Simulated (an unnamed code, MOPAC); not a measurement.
C$_{10}$H$_{27}$N$_{3}$Sn, SMILES `CCC[CH2][Sn]([N](C)C)([N](C)C)[N](C)C`, neutral singlet in the gas phase. In the def2 sets core potentials replace the inner electrons of Sn.

Cartesian coordinates (Å):
SMILES: CCC[CH2][Sn]([N](C)C)([N](C)C)[N](C)C
```xyz
41

C      4.9274     0.4271     0.4152
C      3.7858     0.8479    -0.4964
C      2.4265     0.3335    -0.0354
C      1.2800     0.7517    -0.9490
Sn    -0.6278     0.0780    -0.2205
N     -0.8778    -1.9288     0.0607
C      0.0083    -2.6594     0.9228
C     -1.5428    -2.7252    -0.9312
N     -2.1255     0.6981    -1.4536
C     -1.9923     0.6788    -2.8821
C     -3.4808     0.7241    -0.9784
N     -0.8837     0.7756     1.6688
C     -0.5151     2.1168     2.0211
C     -1.8078     0.1512     2.5741
H      5.0096    -0.6703     0.4717
H      4.7754     0.7977     1.4418
H      5.8946     0.8151     0.0615
H      3.9760     0.4915    -1.5244
H      3.7477     1.9497    -0.5644
H      2.2360     0.6879     0.9935
H      2.4650    -0.7682     0.0378
H      1.4152     0.3509    -1.9668
H      1.2251     1.8486    -1.0468
H      0.8519    -3.1486     0.3867
H      0.4406    -1.9960     1.6893
H     -0.5321    -3.4644     1.4611
H     -2.2093    -2.0983    -1.5445
H     -2.1717    -3.5078    -0.4604
H     -0.8472    -3.2499    -1.6229
H     -2.4440    -0.2182    -3.3611
H     -2.4789     1.5621    -3.3434
H     -0.9319     0.7071    -3.1816
H     -3.5053     0.8001     0.1200
H     -4.0706    -0.1748    -1.2630
H     -4.0262     1.6036    -1.3763
H     -0.0482     2.1564     3.0264
H     -1.3755     2.8204     2.0411
H      0.2215     2.5262     1.3105
H     -1.3763     0.0590     3.5917
H     -2.0550    -0.8631     2.2241
H     -2.7608     0.7139     2.6822
```
Charge 0, spin multiplicity 1.

All levels are single points at this geometry (PBE0-D3(BJ)/def2-SVP); Pople sets use spherical d functions. Orbital energies aren't observables, and empty levels follow the basis.

PM6 in MOPAC gives dipole (D) = 0.99.

### Question
Estimate the dipole (D) from each of these levels: CAM-B3LYP-D3(BJ)/def2-SVP in the unnamed code; PBE-D3(BJ)/def2-SVP in the unnamed code; PBE0-D3(BJ)/def2-SVP in the unnamed code; AM1 in MOPAC; PM3 in MOPAC.

### Answer

| level | dipole (D) |
|---|---|
| CAM-B3LYP-D3(BJ)/def2-SVP in the unnamed code | 1.26 |
| PBE-D3(BJ)/def2-SVP in the unnamed code | 1.25 |
| PBE0-D3(BJ)/def2-SVP in the unnamed code | 1.27 |
| AM1 in MOPAC | 1.52 |
| PM3 in MOPAC | 0.92 |
